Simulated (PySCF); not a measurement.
# Computed structure and properties of [CeN(CH3)2]−

System: [CeN(CH3)2]− (singlet); start: displaced along the imaginary mode (C1). Method: PySCF 2.14.0, RKS PBE0, Ce lcecp-2-SVP with ECP46, N def2-SVP, C def2-SVP, H def2-SVP; non-relativistic Hamiltonian with scalar-relativistic core potentials where named; density fitting; no spin-orbit coupling.

Input of the relaxation:

```python
mol = gto.M(atom='''
Ce     0.05516     0.00295    -0.05027
N      1.89464    -0.05183     0.19709
C     -1.07306     2.36040     0.14143
H     -1.64143     2.49479    -0.81968
H     -1.85581     2.45874     0.93585
H     -0.43347     3.26443     0.23501
C     -1.12310    -2.33327     0.16088
H     -0.91241    -2.80293    -0.85435
H     -0.75636    -3.10866     0.89396
H     -2.23391    -2.31821     0.25000''',
    basis={'Ce': 'lcecp-2-SVP', 'N': 'def2-SVP', 'C': 'def2-SVP', 'H': 'def2-SVP'},
    ecp={'Ce': 'lcecp-2-SVP'},
    charge=-1, spin=0)
mf = dft.RKS(mol, xc='PBE0')
mf.grids.atom_grid = (50, 194)  # f atoms: unpruned, at least (60, 302)
mf = mf.density_fit()  # fitting sets: Ce AutoAux, N def2-universal-JKFIT, C def2-universal-JKFIT, H def2-universal-JKFIT
mf.conv_tol = 1e-08; mf.max_cycle = 55
mf.kernel(dm0)  # dm0: converged density of the start geometry
# quasi-Newton relaxation in Cartesian coordinates to a largest gradient under 0.00045 Eh/bohr, steps kept in the point group
```

Run from Python with OMP_NUM_THREADS=2; the lines above give its settings. Where DIIS fails, smearing, a level shift and second-order steps follow.
It took 83 s on 2 threads of Arm Neoverse V2, on a shared host, from the converged density of the start.

Course of the relaxation:

| step | energy above end (eV) | largest force component within the symmetry (eV/Å) |
| --- | --- | --- |
| 0 | 0.2152 | 0.732 |
| 1 | 0.1461 | 0.423 |
| 2 | 0.1162 | 1.263 |
| 3 | 0.0759 | 0.389 |
| 4 | 0.0530 | 0.255 |
| 5 | 0.0326 | 0.345 |
| 6 | 0.0242 | 0.244 |
| 7 | 0.0198 | 0.143 |
| 17 | 0.0015 | 0.028 |
| 18 | 0.0011 | 0.023 |
| 19 | 0.0006 | 0.028 |
| 20 | 0.0002 | 0.022 |
| 21 | 0.0001 | 0.016 |
| 22 | 0.0000 | 0.020 |
(The steps between are left out.)

Relaxed geometry (C1):

```xyz
10

Ce    0.2012   -0.0015   -0.5772
N     1.7367   -0.0019    0.4426
C    -1.0652    2.1098    0.0538
H    -1.8427    2.4681   -0.6537
H    -1.6034    1.8675    0.9962
H    -0.4259    2.9795    0.2993
C    -1.1093   -2.0929    0.0617
H    -0.9535   -2.9129   -0.6750
H    -0.8097   -2.5129    1.0404
H    -2.2079   -1.9364    0.1019
```

| contact | Å |
| --- | --- |
| Ce1–N2 (N) | 1.843 |
| Ce1–C3 (CH3) | 2.542 |
| Ce1–C7 (CH3) | 2.549 |

On the finer grid (75, 302):

```
HOMO                                                          : not given (4f levels lie in the core)
LUMO                                                          : not given (4f levels lie in the core)
Dipole about the centre of mass                               : 6.29 D
Set of Mulliken populations of Ce1 outside the core potential : s 2.31, p 6.30, d 2.79, f 0.11
D3(BJ) dispersion energy (not in the energies)                : -0.162 eV
```

```json
{"atom": "Ce1", "Mulliken (e)": "0.49", "Löwdin (e)": "0.39", "spin (e)": "0.00"}
{"atom": "N2", "Mulliken (e)": "-0.43", "Löwdin (e)": "-0.52", "spin (e)": "0.00"}
{"atom": "C3", "Mulliken (e)": "-0.55", "Löwdin (e)": "-0.47", "spin (e)": "0.00"}
{"atom": "H4", "Mulliken (e)": "-0.01", "Löwdin (e)": "0.00", "spin (e)": "0.00"}
{"atom": "H5", "Mulliken (e)": "0.02", "Löwdin (e)": "0.02", "spin (e)": "0.00"}
{"atom": "H6", "Mulliken (e)": "0.02", "Löwdin (e)": "0.01", "spin (e)": "0.00"}
{"atom": "C7", "Mulliken (e)": "-0.55", "Löwdin (e)": "-0.47", "spin (e)": "0.00"}
{"atom": "H8", "Mulliken (e)": "-0.01", "Löwdin (e)": "0.01", "spin (e)": "0.00"}
{"atom": "H9", "Mulliken (e)": "0.03", "Löwdin (e)": "0.02", "spin (e)": "0.00"}
{"atom": "H10", "Mulliken (e)": "0.00", "Löwdin (e)": "0.01", "spin (e)": "0.00"}
```

The large-core potential holds the 4f shell empty.

On the grid (50, 194), as all that follows. Harmonic modes: 1 unstable but soft, so probably a saddle point, though modes this soft are near the noise (counted below −25 cm⁻¹); lowest -44 cm⁻¹ (negative: unstable), highest 3087 cm⁻¹, zero-point energy 1.853 eV.

Rigid scan of N along the line from its metal, all other atoms held (where the atom bridges, its other bond changes as well):

```
distance to N2 (Å)  energy (eV)
              1.54        2.918
              1.64        1.097
              1.74        0.235
              1.84        0.000
              1.94        0.171
              2.04        0.599
              2.14        1.182
              2.29        2.200
```

Taking off one CH3 (charge -1, singlet; the rest: singlet) in vacuum, both parts rigid, costs 4.20 eV; the small basis without counterpoise inflates it.

Rigid scan of CH3 along the line from its metal, all other atoms held (where the atom bridges, its other bond changes as well):

distance to C3 (Å), energy (eV) and a bar:
```
     2.24      0.427 #######
     2.34      0.168 ###
     2.44      0.038 #
     2.54      0.000 
     2.64      0.028 
     2.74      0.100 ##
     2.94      0.324 #####
     3.24      0.733 ############
     3.64      1.258 #####################
     4.14      1.786 ##############################
```

One start shape was tried, so this needn't be the lowest isomer.
